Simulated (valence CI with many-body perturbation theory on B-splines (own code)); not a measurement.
## Energy levels of Th X

Level of theory: valence CI with perturbative core correlation (CI+MBPT): three valence electrons over a frozen Dirac-Fock core [Xe] 4f14 5d10, radial functions for each j: 7 s, 7 p, 7 d, 7 f, 4 g, 2 h, with the one-electron correlation potential Σ1 (screened to all orders), the two-electron term Σ2, the three-electron term Σ3, Breit, model QED; selected single and double excitations, second order for the rest, scaled by the run's own slope (own B-spline code, finite nucleus).

No measured levels were compared; by estimate levels hold to about 250 cm⁻¹ or 0.2 % of their energy and the worst to 1 %, as in measured heavy ions of charge 2 to 7; those with d or f electrons hold less well. Excitations out of the core, of the other parity, are not computed and may begin above about 59.4 eV (a cautious bound); beyond it only levels of the ground parity were kept, without lifetimes.

Levels 91 to 135 of 172, with energies above the lowest level, (6s^2 6p1/2) J=1/2. "Leading %" is the weight of the configuration and term that name the level; weights of strongly mixed levels are sums over their largest components and can fall short. In the jj column 3d3/2^4 stands for four electrons in 3d with j = 3/2.

```tsv
No.	Configuration	Term	J	E (cm⁻¹)	Leading %	Leading jj	Second component
91	6s 6p 6d	2D°	5/2	595600	52	6s 6p3/2 6d5/2 (74 %)	25 % 6s 6p 6d 2F°
92	6p3	2P°	3/2	607040	25	6p3/2^3 (48 %)	18 % 6p3 2D°
93	5f 6s 6d	4H°	7/2	619000	68	5f5/2 6s 6d3/2 (90 %)	18 % 5f 6s 6d 2G°
94	5f 6s 6d	4F°	3/2	619610	71	5f5/2 6s 6d3/2 (84 %)	18 % 5f 6s 6d 2D°
95	5f 6s 6d	4H°	9/2	621530	40	5f5/2 6s 6d3/2 (62 %)	26 % 5f 6s 6d 2G°
96	5f 6s 6d	4F°	5/2	622030	60	5f5/2 6s 6d3/2 (69 %)	20 % 5f 6s 6d 4G°
97	5f 6s 6d	4G°	7/2	623090	48	5f5/2 6s 6d3/2 (56 %)	16 % 5f 6s 6d 4H°
98	5f 6s 6d	4G°	5/2	623290	62	5f5/2 6s 6d3/2 (83 %)	12 % 5f 6s 6d 2F°
99	5f 6s 6d	4G°	9/2	625450	29	5f7/2 6s 6d3/2 (79 %)	21 % 5f 6s 6d 4H°
100	5f 6s 6d	4F°	7/2	628090	62	5f7/2 6s 6d3/2 (61 %)	13 % 5f 6s 6d 4D°
101	5f 6s 6d	4H°	11/2	628930	60	5f7/2 6s 6d3/2 (74 %)	14 % 5f 6s 6d 2H°
102	5f2 6p	4I°	9/2	629630	39	5f5/2^2 6p1/2 (69 %)	25 % 5f2 6p 2H°
103	5f 6s 6d	2G°	7/2	631220	52	5f5/2 6s 6d5/2 (38 %)	10 % 5f 6s 6d 4G°
104	5f 6s 6d	4D°	3/2	631570	43	5f5/2 6s 6d3/2 (48 %)	13 % 5f 6s 6d 2D°
105	5f 6s 6d	4D°	1/2	631680	72	5f5/2 6s 6d3/2 (75 %)	15 % 5f 6s 6d 2P°
106	5f 6s 6d	4F°	5/2	632170	23	5f7/2 6s 6d3/2 (36 %)	15 % 5f 6s 6d 2D°
107	5f 6s 6d	4G°	9/2	632610	36	5f5/2 6s 6d5/2 (55 %)	14 % 5f2 6p 4I°
108	5f 6s 6d	4D°	5/2	633870	35	5f7/2 6s 6d3/2 (57 %)	20 % 5f 6s 6d 4P°
109	5f 6s 6d	4G°	7/2	635280	34	5f5/2 6s 6d5/2 (38 %)	28 % 5f 6s 6d 2G°
110	5f 6s 6d	4D°	3/2	635760	28	5f5/2 6s 6d5/2 (55 %)	27 % 5f 6s 6d 2D°
111	5f 6s 6d	4G°	11/2	635800	48	5f7/2 6s 6d5/2 (44 %)	25 % 5f 6s 6d 4H°
112	5f 6s 6d	4D°	7/2	636230	29	5f5/2 6s 6d5/2 (39 %)	18 % 5f 6s 6d 2G°
113	5f 6s 6d	4F°	9/2	636330	46	5f7/2 6s 6d5/2 (51 %)	11 % 5f 6s 6d 2H°
114	5f2 6p	4G°	5/2	637830	45	5f5/2^2 6p1/2 (44 %)	17 % 5f 6s 6d 4D°
115	5f 6s 6d	2H°	9/2	638220	20	5f7/2 6s 6d5/2 (35 %)	19 % 5f 6s 6d 2G°
116	5f 6s 6d	4H°	13/2	639210	96	5f7/2 6s 6d5/2 (96 %)	
117	5f 6s 6d	4D°	5/2	639240	17	5f5/2 6s 6d5/2 (42 %)	11 % 5f 6s 6d 2D°
118	5f2 6p	4I°	11/2	640200	48	5f5/2 5f7/2 6p1/2 (86 %)	13 % 5f2 6p 2H°
119	5f 6p2	4G°	11/2	640600	29	5f7/2 6s 6d5/2 (50 %)	21 % 5f 6s 6d 2H°
120	5f 6s 6d	2D°	3/2	640970	34	5f7/2 6s 6d3/2 (41 %)	15 % 5f 6s 6d 4P°
121	5f 6s 6d	2F°	5/2	641490	26	5f7/2 6s 6d3/2 (38 %)	20 % 5f 6s 6d 2D°
122	5f 6p2	4F°	7/2	641590	21	5f5/2 6p3/2^2 (35 %)	12 % 5f 6s 6d 4D°
123	5f 6s 6d	2G°	9/2	642300	28	5f5/2 6s 6d5/2 (23 %)	12 % 5f 6s 6d 2H°
124	6s 6p 7s	4P°	5/2	642580	38	5f7/2 6s 6d5/2 (39 %)	24 % 5f 6s 6d 2D°
125	5f 6p2	4D°	1/2	642800	22	5f5/2 6s 6d5/2 (60 %)	20 % 5f 6s 6d 4D°
126	5f2 6p	4G°	7/2	643060	34	5f5/2 5f7/2 6p1/2 (72 %)	11 % 5f2 6p 2G°
127	5f2 6p	2D°	3/2	643140	19	5f5/2^2 6p1/2 (40 %)	17 % 5f2 6p 4F°
128	5f 6s 6d	2G°	9/2	643660	17	5f5/2 5f7/2 6p1/2 (55 %)	14 % 5f2 6p 2H°
129	5f 6s 6d	4P°	3/2	644400	59	5f5/2 6s 6d5/2 (51 %)	13 % 5f 6s 6d 4D°
130	5f 6s 6d	4P°	1/2	644500	64	5f5/2 6s 6d5/2 (70 %)	11 % 5f 6p2 4D°
131	5f 6s 6d	4D°	7/2	646170	21	5f7/2 6s 6d5/2 (42 %)	20 % 5f 6s 6d 2F°
132	5f 6p2	4F°	9/2	647100	21	5f5/2 5f7/2 6p1/2 (45 %)	9 % 5f 6p2 2G°
133	6s 6p 7s	4P°	5/2	647790	24	5f5/2 5f7/2 6p1/2 (37 %)	11 % 5f2 6p 4F°
134	5f 6s 6d	2F°	7/2	647990	42	5f7/2 6s 6d5/2 (30 %)	16 % 5f2 6p 4G°
135	5f 6s 6d	2P°	3/2	648770	24	5f7/2 6s 6d5/2 (41 %)	22 % 6s 6p 7s 2P°
```

Where two levels of one J and parity lie close, their mixing, g and order are uncertain.

The run behind this took 2.2 min on one thread of Intel Xeon at 2.3 GHz. The host was shared with other jobs, which can slow a run.
